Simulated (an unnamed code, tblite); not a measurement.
Cost and result up the ladder for `CCC(Cl)CC(Cl)CC(Cl)CC(Cl)CC(Cl)CC(Cl)CC(C)Cl` (50 atoms). Total charge 0; singlet. Geometry: PBE-D4/def2-SVP.

Cartesian coordinates in Å:
```
C 6.2000 -0.1152 -2.5959
C 5.6866 -0.1251 -1.1573
C 5.4000 1.2632 -0.5911
Cl 4.0732 2.0726 -1.5938
C 5.1074 1.3677 0.9105
C 4.0047 0.5463 1.5885
Cl 4.4479 -1.2264 1.6688
C 2.5830 0.6602 1.0384
C 2.0071 2.0746 1.0853
Cl 1.9995 2.6997 2.8054
C 0.6325 2.2097 0.4193
C -0.3900 1.0855 0.5951
Cl -0.7540 0.8250 2.3661
C -1.6581 1.3679 -0.2173
C -2.6240 0.1877 -0.3951
Cl -3.5090 0.4352 -1.9860
C -3.6228 0.0028 0.7449
C -4.3425 -1.3435 0.8485
Cl -3.0899 -2.6802 1.0020
C -5.3279 -1.6989 -0.2609
C -6.1611 -2.9491 0.0034
C -7.0818 -3.3124 -1.1513
Cl -7.1684 -2.7090 1.5184
H 7.1315 0.4817 -2.6905
H 5.4491 0.3240 -3.2824
H 6.4228 -1.1433 -2.9437
H 4.7822 -0.7600 -1.0647
H 6.4379 -0.5915 -0.4829
H 6.2718 1.9196 -0.7917
H 4.9092 2.4346 1.1519
H 6.0597 1.1228 1.4290
H 3.9814 0.8589 2.6506
H 1.9353 -0.0184 1.6293
H 2.5577 0.3197 -0.0182
H 2.6855 2.7712 0.5590
H 0.1816 3.1795 0.7146
H 0.8323 2.2736 -0.6744
H 0.0450 0.1203 0.2647
H -1.3104 1.6598 -1.2297
H -2.1906 2.2497 0.1980
H -2.0507 -0.7516 -0.5375
H -3.0563 0.1492 1.6872
H -4.3856 0.8113 0.7005
H -4.8840 -1.3734 1.8155
H -6.0080 -0.8313 -0.4092
H -4.7859 -1.8367 -1.2199
H -5.4874 -3.7933 0.2543
H -7.7785 -2.4803 -1.3804
H -7.6798 -4.2132 -0.9149
H -6.4782 -3.5214 -2.0599
```

The unnamed code on 2 threads of AMD EPYC 7R13 on a shared host and a share (18 GiB) of an NVIDIA H100 80GB HBM3; xTB runs through tblite. Times are rough, summed over both states, and most runs start from the orbitals of an earlier one. PBE0-D4/def2-TZVP serves as the yardstick here, not as an exact answer. The other state is a triplet.

The xTB rows come from tblite. Single mean-field runs in def2-TZVP are fitted with def2-universal-jkfit. HOMO above LUMO, or a gap near zero within one spin, warns that the state may not be the lowest or that an electron is smeared out.

xTB has no spin-polarisation term.

| level | functions | wall time | vertical triplet (eV) | difference from PBE0-D4/def2-TZVP (eV) | remarks |
| --- | --- | --- | --- | --- | --- |
| GFN2-xTB | 154 | – | 6.02 | -0.32 | – |
| GFN1-xTB | 181 | – | 6.04 | -0.29 | – |
| PBE-D4/def2-TZVP | 917 | 34 s | 5.72 | -0.62 | gap within one spin near zero (triplet) |
| PBE0-D4/def2-TZVP (with forces) | 917 | 62 s | 6.34 | 0.00 | – |
